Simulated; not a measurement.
Reactions of `C[NH][Al]([F])[Cl]`.

Program: an electronic-structure code. Geometries: PBE0-D4/def2-TZVP. ΔE: electronic, gas phase. CCSD(T)/CBS is the MP2 limit (def2-TZVPP, def2-QZVPP) plus CCSD(T) − MP2 in def2-TZVPP, frozen cores. This one scheme is used for every species. def2 core potentials past Kr. For In, Se outer-core shells are correlated without core-valence functions, which leaves a few kJ/mol of doubt a bond. Scalar relativity is left out up to krypton. One conformer a species, not always the lowest.

(1) Order these by ΔE at CCSD(T)/CBS, lowest first. (An estimate is asked.)
A. `C[NH][Al]([F])[Cl]` + H₂O → `[OH][Al]([F])[Cl]` + CH₃NH₂
B. `C[NH][Al]([F])[Cl]` + `[CH3][In]([SH])[Cl]` → `[F][Al]([SH])[Cl]` + `C[NH][In]([CH3])[Cl]`
C. `C[NH][Al]([F])[Cl]` + `[AlH2][SiH2]Cl` → `C[SiH]([AlH2])Cl` + `[NH2][Al]([F])[Cl]`
D. `C[NH][Al]([F])[Cl]` + H₂Se → `[F][Al]([Cl])[SeH]` + CH₃NH₂

Largest T1 diagnostic: 0.013, for `C[NH][In]([CH3])[Cl]`.

Answers

(1) C (-89.2 kJ/mol), A (-37.8 kJ/mol), D (-26.4 kJ/mol), B (+61.6 kJ/mol).

Wall-clock times of runs on species here: PBE0-D4/def2-TZVP vibrational analysis (11 runs), 0.8 s to 3.5 min each. They ran on 2 to 4 threads of various AMD EPYC and Arm Neoverse processors (where recorded). Some shared hosts; development build.
